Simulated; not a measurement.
Trend from Ac+ to Lr+: ionisation energy by Delta-SCF between NIST ground configurations, and size. Calculated with a radial shooting solver on a logarithmic mesh with Libxc functionals: scalar-relativistic Kohn-Sham, r2SCAN, spin-polarised, spherical densities, finite nucleus; open shells are filled with parallel spins first (spin-orbit coupling, left out, can overturn this in heavy ions); meta-GGA in the generalised Kohn-Sham scheme; Fermi nuclear charge, rms radius of each element as measured or else 0.836 A^(1/3) + 0.57 fm.

| species | configuration | configuration of the ion | IE (eV) | NIST (eV) | kind | -e(HOMO) (eV) | outermost | <r> outermost (bohr) | r at 0.001 e/bohr^3 (bohr) |
|---|---|---|---|---|---|---|---|---|---|
| Ac+ | [Rn] 7s2 | [Rn] 7s1 | 11.323 | 11.75 | semi-emp. | 9.273 (7s) | 7s | 3.98 | 5.19 |
| Th+ | [Rn] 6d1 7s2 | [Rn] 5f1 6d1 | 11.471 | 12.1 | exp. | 9.785 (6d) | 7s | 3.81 | 5.13 |
| Pa+ | [Rn] 5f2 7s2 | [Rn] 5f2 6d1 | 12.110 | 11.9 | semi-emp. | 9.606 (7s) | 7s | 3.85 | 5.07 |
| U+ | [Rn] 5f3 7s2 | [Rn] 5f4 | 10.641 | 11.6 | exp. | 9.732 (7s) | 7s | 3.80 | 5.02 |
| Np+ | [Rn] 5f4 6d1 7s1 | [Rn] 5f5 | 9.688 | 11.5 | semi-emp. | 8.487 (6d) | 7s | 3.65 | 4.72 |
| Pu+ | [Rn] 5f6 7s1 | [Rn] 5f6 | 11.776 | 11.5 | semi-emp. | 9.213 (5f) | 7s | 3.75 | 4.56 |
| Am+ | [Rn] 5f7 7s1 | [Rn] 5f7 | 11.931 | 11.7 | semi-emp. | 9.531 (7s) | 7s | 3.70 | 4.51 |
| Cm+ | [Rn] 5f7 7s2 | [Rn] 5f8 | 12.231 | 12.4 | semi-emp. | 10.181 (7s) | 7s | 3.61 | 4.85 |
| Bk+ | [Rn] 5f9 7s1 | [Rn] 5f9 | 12.182 | 11.9 | semi-emp. | 7.633 (5f) | 7s | 3.62 | 4.46 |
| Cf+ | [Rn] 5f10 7s1 | [Rn] 5f10 | 12.298 | 12.0 | semi-emp. | 8.799 (5f) | 7s | 3.58 | 4.43 |
| Es+ | [Rn] 5f11 7s1 | [Rn] 5f11 | 12.414 | 12.2 | semi-emp. | 9.896 (5f) | 7s | 3.54 | 4.40 |
| Fm+ | [Rn] 5f12 7s1 | [Rn] 5f12 | 12.532 | 12.4 | semi-emp. | 10.033 (7s) | 7s | 3.50 | 4.37 |
| Md+ | [Rn] 5f13 7s1 | [Rn] 5f13 | 12.652 | 12.4 | semi-emp. | 10.128 (7s) | 7s | 3.47 | 4.34 |
| No+ | [Rn] 5f14 7s1 | [Rn] 5f14 | 12.777 | 12.93 | theory | 10.226 (7s) | 7s | 3.43 | 4.31 |
| Lr+ | [Rn] 5f14 7s2 | [Rn] 5f14 7s1 | 14.219 | 14.54 | theory | 11.528 (7s) | 7s | 3.21 | 4.59 |

Reference values: NIST Atomic Spectra Database (exp. = measured, semi-emp. = semi-empirical, theory = theoretical value adopted there). Open shells are spherical and high-spin; term and fine-structure splittings are not resolved. Spin-orbit splitting is averaged out at the scalar-relativistic level.

Run times: 30 timed runs behind this took 0.22 to 0.29 s of wall time each (median 0.25 s), on one thread (processor not recorded).
